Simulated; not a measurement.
`BC1=C[SiH2]O1`. Total charge 0; spin multiplicity 1.

Cartesian coordinates in Å:
```
B -0.876 1.750 0.415
C -0.245 0.371 0.130
C 0.848 0.059 -0.613
Si 0.458 -1.672 -0.126
O -0.780 -0.817 0.656
H -1.848 1.856 1.096
H -0.354 2.706 -0.073
H 1.485 0.743 -1.151
H 1.359 -2.379 0.816
H -0.047 -2.617 -1.151
```

Q: What are the harmonic wavenumbers in cm⁻¹ at PBE0-D4/def2-TZVP (finite differences of forces, unscaled)? (Best estimate.)

A: The calculation gave: 87, 221, 279, 463, 531, 611, 676, 708, 737, 779, 806, 845, 955, 973, 1002, 1060, 1191, 1270, 1557, 2241, 2248, 2606, 2699, 3280.

Q: Is this a minimum?

A: Yes, all 24 modes are real.

Q: Give the ideal-gas thermochemistry at 298.15 K and 1 bar (rigid rotor, harmonic oscillator; point group Cs, symmetry number 1).

A: Zero-point energy 166.4 kJ/mol; H(298) − E = 184.5 kJ/mol; entropy 316.9 J/(mol·K), of which translation 164.1, rotation 107.0, vibration 45.8; G(298) − E = 90.0 kJ/mol. Modes under 100 cm⁻¹ are hindered rotations or soft bends, so the harmonic entropy is rough.

Q: Rotational constants (cm⁻¹)?

A: 0.3754, 0.1123, 0.08919.

Wall times of runs on this molecule (10 atoms): PBE0-D4/def2-TZVP relaxation, 16 s; PBE0-D4/def2-TZVP vibrational analysis, 84 s. They ran on 2 threads of AMD EPYC 9R45. The hosts were shared with other jobs. The program was a development build.
